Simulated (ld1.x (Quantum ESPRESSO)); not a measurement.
revPBE PAW dataset for Tc (Z = 43), scalar-relativistic all-electron reference.

ld1.x (Quantum ESPRESSO) 7.5 input, shortened:

```
&input
   title='Tc', zed=43., rel=1, dft='REVPBE', iswitch=3,
   config='[Kr] 4d5 5s2 5p0'
 /
 &inputp
   pseudotype=3, lpaw=.true., tm=.true., lloc=-1, rcloc=1.50,
   nlcc=.true., new_core_ps=.true., rcore=0.65,
   which_augfun='PSQ', rmatch_augfun_nc=.true.
 /
6
4S  1  0   2.00   0.00  1.85  2.00  0.0
5S  2  0   2.00   0.00  1.85  2.00  0.0
4P  2  1   6.00   0.00  1.55  1.75  0.0
5P  3  1   0.00   0.00  1.55  1.75  0.0
4D  3  2   5.00   0.00  1.05  1.35  0.0
4D  3  2   0.00   0.40  1.05  1.35  0.0
 &test
   configts(1)='4s2 4p6 4d5 5s2 5p0'
 /
```

All-electron outer shells of the reference configuration (revPBE, scalar-relativistic, ld1.x):

```json
{"shell": "3p", "level (eV)": "-415.96", "outermost node (bohr)": "0.16", "outermost maximum (bohr)": "0.36"}
{"shell": "3d", "level (eV)": "-249.82", "outermost node (bohr)": "–", "outermost maximum (bohr)": "0.31"}
{"shell": "4s", "level (eV)": "-73.35", "outermost node (bohr)": "0.50", "outermost maximum (bohr)": "0.95"}
{"shell": "4p", "level (eV)": "-45.31", "outermost node (bohr)": "0.51", "outermost maximum (bohr)": "1.03"}
{"shell": "4d", "level (eV)": "-6.62", "outermost node (bohr)": "0.50", "outermost maximum (bohr)": "1.27"}
{"shell": "5s", "level (eV)": "-4.98", "outermost node (bohr)": "1.28", "outermost maximum (bohr)": "2.76"}
{"shell": "5p", "level (eV)": "-1.36", "outermost node (bohr)": "1.45", "outermost maximum (bohr)": "3.67"}
```

Problem. Does the generator finish with these settings?

Solution. Yes, a potential is produced and its reference levels are reproduced.

Problem. Is the overlap operator S = 1 + Σ q|β⟩⟨β| positive definite (Bessel basis up to 400 Ry)?

Solution. No: its lowest eigenvalue is -0.031, in the p channel, so the generalised eigenproblem breaks down once the basis is large enough.

Problem. Tests: 4s2 4p6 4d5 5s1 5p0; 4s2 4p6 4d5 5s0 5p0; 4s2 4p6 4d4 5s0 5p0; 4s2 4p6 4d5 5s1.5 5p0; 4s2 4p6 4d5.5 5s1.5 5p0; 4s2 4p5 4d5 5s2 5p0; 4s2 4p6 4d5 5s0 5p2. Which has the largest error in its energy relative to the reference configuration, and how large is it?

Solution. 4s2 4p6 4d5 5s0 5p2, with +27 meV (all-electron minus pseudo) on +7.67 eV.

The ghost test of this file was not conclusive. Its overlap operator is not positive definite in a basis up to 400 Ry (lowest eigenvalue p -0.03), so the file is unfit for use: the generalised eigenproblem breaks down once the basis is large enough, and its test numbers describe a broken file.

Timing: the run behind this took 2.4 s of wall time on one thread (processor not recorded).
